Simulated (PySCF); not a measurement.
C3H3ClF4, SMILES F[C@H](CCl)C(F)(F)F.

Geometry optimised at r2SCAN-D4/def2-SVP. The structure was generated by enumeration; whether it is a known compound was not checked. The values are those of a single conformer.

Two levels are set side by side: TDA-PBE/def2-SVPD (PySCF) and TDA-CAM-B3LYP/def2-SVPD (PySCF). Vertical, same geometry. The lowest singlet is HOMO→LUMO 96 % with PBE and HOMO→LUMO+1 69 %, HOMO→LUMO 13 % with the other functional; states are paired by order. Differences are taken from unrounded values.

| quantity | TDA-CAM-B3LYP |
|---|---|
| lowest singlet excitation (eV) | 7.36 |
| lowest triplet excitation (TDA) (eV) | 6.56 |

### Question
What does TDA-PBE give, and how far is it from TDA-CAM-B3LYP? (An estimate is asked for; the answer gives what the named calculation found.)

### Answer

```
quantity                              TDA-PBE  TDA-PBE minus TDA-CAM-B3LYP
------------------------------------  -------  ---------------------------
lowest singlet excitation (eV)           6.87                        -0.49
lowest triplet excitation (TDA) (eV)     6.17                        -0.39
```

A lower first singlet is the usual sign of a functional without exact exchange. Differences between two approximate levels are no errors against the true value.

Rough cost on one machine, each run with all the roots and properties that it gave: TDA-CAM-B3LYP against TDA-PBE about 4 times.
